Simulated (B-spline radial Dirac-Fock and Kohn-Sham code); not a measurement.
Atomic SCF run for Mt

ΔSCF core binding energies without Breit or QED terms, calculated with a radial B-spline solver.

Input (task.json):

```json
{"items": [{"Z": 109, "q": 0, "cfg": [[1, 0, 2], [2, 0, 2], [2, 1, 6], [3, 0, 2], [3, 1, 6], [3, 2, 10], [4, 0, 2], [4, 1, 6], [4, 2, 10], [4, 3, 14], [5, 0, 2], [5, 1, 6], [5, 2, 10], [5, 3, 14], [6, 0, 2], [6, 1, 6], [6, 2, 7], [7, 0, 2]], "A": 277, "rrms": 6.0196, "do": "settings", "holes": ["K", "L3", "M5"],
  "settings": [{"rel": "dirac", "method": "b88,lyp", "nuc": "fermi", "radius_factor": 1.0, "rmax": 45.0, "h": 0.3, "order": 8, "points": 10, "c_factor": 1.0, "maxit": 60, "damp": 0.5, "ndamp": 3, "tol": 1e-08}]}]}
```

Command: `python xray2_run.py task.json out`

Ground-state iterations:

```
iter   energy (Ha)        error
   1   -43945.76651729  6.51e+00
   2   -43949.18448017  2.68e+00
   3   -43951.61431137  1.13e+00
   4   -43951.94007773  1.32e+00
   5   -43951.90527771  1.41e-01
   6   -43951.75049375  8.34e-02
   7   -43951.95833560  3.89e-02
   8   -43951.96781759  1.72e-03
   9   -43951.96787728  6.98e-04
  10   -43951.96788513  1.71e-04
  11   -43951.96788517  5.96e-06
  12   -43951.96788517  1.78e-06
  13   -43951.96788517  1.11e-07
```

The ground state converged in 13 iterations, with total energy -43951.96789 Ha, virial ratio 1.72169 and highest orbital energy -4.98 eV. ΔSCF binding energies: K (1s) 178850.4 eV, L3 (2p3/2) 25575.3 eV, M5 (3d5/2) 5703.5 eV.
